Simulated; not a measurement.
Values are calculated unless marked as measured or tabulated.
All-electron atom: No+ in [Rn] 5f14 7s1.

Code: a radial shooting solver on a logarithmic mesh with Libxc functionals. Model: Dirac Kohn-Sham, exchange-only B88, spin-unpolarised, spherical densities, finite nucleus; Fermi nuclear charge, rms radius 5.9 fm (estimated from 0.836 A^(1/3) + 0.57 fm).

Energy parts (Ry):
| part | energy |
|---|---|
| total | -73510.6054 |
| kinetic | 96026.2980 |
| electron-nucleus | -195353.8692 |
| Hartree | 26974.8410 |
| exchange | -1157.8752 |

Orbitals (lengths in bohr, moments of r in powers of bohr; r(90%) holds 90 % of the orbital's charge):
orbital  occ.  eigenvalue (Ry)  r(90%)      <r>
1s1/2       2        -10986.92  0.0218  0.01162
2s1/2       2        -2137.616  0.0764  0.04784
2p1/2       2        -2072.587  0.0654  0.03804
2p3/2       4        -1595.765  0.0810  0.04973
3s1/2       2        -556.7151   0.186   0.1253
3p1/2       2        -526.0568   0.178   0.1168
3p3/2       4        -413.2690   0.207   0.1377
3d3/2       4        -365.0511   0.184   0.1180
3d5/2       6        -343.7281   0.191   0.1240
4s1/2       2        -149.9917   0.387   0.2700
4p1/2       2        -135.5541   0.387   0.2665
4p3/2       4        -104.6656   0.441   0.3060
4d3/2       4        -81.91785   0.442   0.2991
4d5/2       6        -76.50059   0.457   0.3103
4f5/2       6        -46.51923   0.448   0.2921
4f7/2       8        -44.99657   0.455   0.2974
5s1/2       2        -34.91716   0.770   0.5462
5p1/2       2        -28.85703   0.797   0.5610
5p3/2       4        -20.71486   0.915   0.6438
5d3/2       4        -11.85743    1.02   0.7007
5d5/2       6        -10.66339    1.06   0.7288
5f5/2       6         -0.93855    1.67    1.039
5f7/2       8         -0.76723    1.77    1.085
6s1/2       2         -5.07983    1.73    1.210
6p1/2       2         -3.27070    1.96    1.350
6p3/2       4         -2.06185    2.42    1.653
7s1/2       1         -0.67602    5.07    3.467

The highest occupied level is 7s1/2 at -9.198 eV. For comparison, the ionisation energy in NIST's Atomic Spectra Database is 12.93 eV (theoretical). In exact Kohn-Sham theory the highest level is minus the ionisation energy, but local and semilocal functionals leave it too shallow, through self-interaction and a potential that decays too fast; potentials with the right tail come closer. Summed over all electrons, <r^2> = 65.98 bohr^2, which gives a Langevin (diamagnetic) susceptibility term of -52.3 x 10^-6 cm^3/mol. The density falls to 0.001 e/bohr^3 at r = 4.33 bohr. The electron density at the nucleus is 1.45e+07 e/bohr^3.

Beside tabulated values, note that spin-unpolarised runs miss the spin-polarisation part of the exchange energy of open shells.

Time and hardware: the run behind this took 0.24 s of wall time on one thread (processor not recorded).
